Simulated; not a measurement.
Ts, configuration [Rn] 5f14 6d10 7s1.75 7p5 7d0.25 (fractional occupations, a model configuration).

Calculated with a radial shooting solver on a logarithmic mesh with Libxc functionals: scalar-relativistic Kohn-Sham, SCAN, spin-unpolarised, spherical densities, finite nucleus; meta-GGA in the generalised Kohn-Sham scheme; Fermi nuclear charge, rms radius 6.13 fm (estimated from 0.836 A^(1/3) + 0.57 fm).

Energy parts (hartree):
total: -52896.4502
kinetic: 73115.5581
electron-nucleus: -143725.4565
Hartree: 18457.1463
exchange-correlation: -743.6981

Orbitals (lengths in bohr, moments of r in powers of bohr; r(90%) holds 90 % of the orbital's charge):
| orbital | occ. | eigenvalue (hartree) | r(90%) | <r^2> | <r> | <1/r> |
|---|---|---|---|---|---|---|
| 1s | 2 | -7992.314 | 0.0173 | 0.0001192 | 0.008965 | 211.8 |
| 2s | 2 | -1667.338 | 0.0600 | 0.001722 | 0.03772 | 49.95 |
| 2p | 6 | -1208.463 | 0.0647 | 0.001900 | 0.03920 | 33.38 |
| 3s | 2 | -452.9834 | 0.147 | 0.01133 | 0.09917 | 17.51 |
| 3p | 6 | -331.1570 | 0.166 | 0.01422 | 0.1105 | 13.10 |
| 3d | 10 | -263.9927 | 0.159 | 0.01229 | 0.1026 | 11.66 |
| 4s | 2 | -133.2096 | 0.303 | 0.05057 | 0.2116 | 7.599 |
| 4p | 6 | -93.85782 | 0.348 | 0.06615 | 0.2413 | 5.994 |
| 4d | 10 | -68.25755 | 0.367 | 0.07168 | 0.2498 | 5.326 |
| 4f | 14 | -45.45179 | 0.358 | 0.06414 | 0.2362 | 4.943 |
| 5s | 2 | -36.55533 | 0.582 | 0.1924 | 0.4149 | 3.605 |
| 5p | 6 | -23.36366 | 0.684 | 0.2634 | 0.4848 | 2.890 |
| 5d | 10 | -13.84138 | 0.779 | 0.3332 | 0.5429 | 2.482 |
| 5f | 14 | -5.26330 | 0.930 | 0.4500 | 0.6246 | 2.069 |
| 6s | 2 | -7.62786 | 1.15 | 0.7563 | 0.8247 | 1.686 |
| 6p | 6 | -3.88591 | 1.45 | 1.175 | 1.027 | 1.288 |
| 6d | 10 | -1.24169 | 1.96 | 2.054 | 1.346 | 0.9611 |
| 7s | 1.75 | -0.97789 | 2.68 | 3.925 | 1.872 | 0.6937 |
| 7p | 5 | -0.29353 | 4.10 | 8.788 | 2.783 | 0.4511 |
| 7d | 0.25 | -0.00884 | 34.7 | 675.3 | 24.80 | 0.04583 |

The highest occupied level is 7d at -0.241 eV. The electron density at the nucleus is 6.515e+07 e/bohr^3 (large components only).

Empty levels of this run are not shown, since the potential may be unsettled where no density lies.

The calculation behind this took 0.52 s of wall time on one thread (processor not recorded).
